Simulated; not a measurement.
Gas-phase electronic energies from the program, PBE0-D4/def2-TZVP geometries. CBS: MP2 limit from def2 TZ/QZ plus the TZ coupled-cluster correction, frozen cores. This one scheme is used for every species. Functionals use def2-TZVPP. B3LYP here is the variant with VWN-RPA as its local correlation; programs differ in this.

Consider the hydrogenolysis of a C–F bond: `F/C=C/C(F)(F)F` + H₂ → `C=CC(F)(F)F` + H–F.

```json
{"level": "BHLYP-D4", "ΔE (kJ/mol)": "-96.4"}
{"level": "PBE-QIDH", "ΔE (kJ/mol)": "-100.2"}
{"level": "revPBE", "ΔE (kJ/mol)": "-84.9"}
{"level": "r2SCAN", "ΔE (kJ/mol)": "-83.6"}
{"level": "PBE0", "ΔE (kJ/mol)": "-92.6"}
{"level": "B3LYP", "ΔE (kJ/mol)": "-90.2"}
{"level": "CCSD/def2-SVP", "ΔE (kJ/mol)": "-90.9"}
{"level": "CCSD/def2-TZVPP", "ΔE (kJ/mol)": "-104.3"}
```

Q: What does CCSD(T)/CBS give? (Estimate.)

A: the program gave: -105.6 kJ/mol. The listed levels differ from it by 9.2, 5.4, 20.7, 22.0, 13.0, 15.4, 14.7, 1.3 kJ/mol.

Largest T1 diagnostic among the species: 0.012.

Leaving LDA and LC-ωPBE aside and taking each functional with its dispersion term where it has one, the values, not all of them listed here, spread over 18.6 kJ/mol, from PBE-QIDH to BLYP-D4. LDA lies +5.8 kJ/mol from PBE without D4. From BLYP to BHLYP (50 % exact exchange), in def2-TZVPP and without D4, ΔE moves by −14.1 kJ/mol.

CCSD(T)/CBS has its own doubt, a few kJ/mol and more with outer-core shells, so smaller differences from it don't rank the levels.

Wall-clock times of runs on species here (2 to 9 atoms): BLYP-D4/def2-TZVPP single point (4 runs), 0.1 to 2.7 s each on 2 to 4 threads; PBE0-D4/def2-TZVP vibrational analysis (4 runs), 0.15 s to 1.7 min each on 2 to 4 threads, plus one NVIDIA H100 GPU for one of the runs. The processor was Arm Neoverse V1 (where recorded). Some hosts and some GPUs were shared with other jobs. The program was a development build.
